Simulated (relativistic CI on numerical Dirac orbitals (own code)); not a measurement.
**Np⁴⁺: 6p photoemission**

Computed with this model: Dirac-Coulomb-Breit CI, KLI orbitals optimised for each configuration, a model potential for QED, multiplet model of photoemission in the sudden approximation, unscaled Slater integrals; configurations [Rn] 5f3 → [Xe] 4f14 5d10 5f3 6s2 6p5; 300 K; Lorentzian 1.12 eV and Gaussian 0.5 eV FWHM. Energies are those of the free ion, without screening or charge transfer. The energies are binding energies and can lie tens of eV above those of solids. S is read from ⟨S²⟩ = S(S + 1).

free ion: ground-state S = 1.41, centroid 65.38 eV. Peaks (eV, height): 61.4 (100), 72.6 (47), 74.2 (27), 75.4 (26).

Strongest unbroadened transitions for free ion:

```
Energy (eV)  Relative strength
      60.05               62.1
      60.40               54.2
      60.87               36.8
      61.30               64.2
      61.56               53.0
      61.69               50.6
      61.77               18.2
      62.18                4.0
      62.35                6.7
      63.07                7.0
      63.81                5.2
      63.93                5.1
      64.28                3.9
      72.53              100.0
      74.22               36.3
      75.05                8.0
      75.51               33.7
      75.82                5.5
```
